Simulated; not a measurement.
The numbers below are computed, except where a source is named.
All-electron atom: neutral arsenic in [Ar] 3d10 4s2 4p3.

Code: a radial shooting solver on a logarithmic mesh with Libxc functionals. Model: scalar-relativistic Kohn-Sham, r2SCAN, spin-polarised, spherical densities, finite nucleus; open shells are filled with parallel spins first; meta-GGA in the generalised Kohn-Sham scheme; Fermi nuclear charge, rms radius 4.0968 fm.

Energy parts (hartree):
| part | energy |
|---|---|
| total | -2261.24757 |
| kinetic | 2304.84432 |
| electron-nucleus | -5450.83512 |
| Hartree | 968.79224 |
| exchange-correlation | -84.04901 |

Orbitals (lengths in bohr, moments of r in powers of bohr; r(90%) holds 90 % of the orbital's charge):
1s up: occ. 1; eigenvalue (hartree) -431.8523; r(90%) 0.0813
1s down: occ. 1; eigenvalue (hartree) -431.8458; r(90%) 0.0813
2s up: occ. 1; eigenvalue (hartree) -55.09011; r(90%) 0.313
2s down: occ. 1; eigenvalue (hartree) -55.08962; r(90%) 0.313
2p up: occ. 3; eigenvalue (hartree) -48.23033; r(90%) 0.289
2p down: occ. 3; eigenvalue (hartree) -48.22592; r(90%) 0.289
3s up: occ. 1; eigenvalue (hartree) -7.18038; r(90%) 0.891
3s down: occ. 1; eigenvalue (hartree) -7.17521; r(90%) 0.891
3p up: occ. 3; eigenvalue (hartree) -5.03134; r(90%) 0.945
3p down: occ. 3; eigenvalue (hartree) -5.02517; r(90%) 0.944
3d up: occ. 5; eigenvalue (hartree) -1.51624; r(90%) 1.14
3d down: occ. 5; eigenvalue (hartree) -1.50560; r(90%) 1.13
4s up: occ. 1; eigenvalue (hartree) -0.58901; r(90%) 2.95
4s down: occ. 1; eigenvalue (hartree) -0.47481; r(90%) 2.92
4p up: occ. 3; eigenvalue (hartree) -0.23190; r(90%) 3.84
4p down: occ. 0; eigenvalue (hartree) -0.10831; r(90%) 3.78

The highest occupied level is 4p up at -6.310 eV. The spin density at the nucleus is -1.093 e/bohr^3 (1s -0.327, 2s 0.195, 3s 0.370, 4s -1.331). For comparison, the ionisation energy in NIST's Atomic Spectra Database is 9.789 eV (measured). In exact Kohn-Sham theory the highest level is minus the ionisation energy, but local and semilocal functionals leave it too shallow, through self-interaction and a potential that decays too fast; potentials with the right tail come closer. The electron density at the nucleus is 3.597e+04 e/bohr^3 (large components only).

Timing: the calculation behind this took 0.26 s of wall time on one thread (processor not recorded).
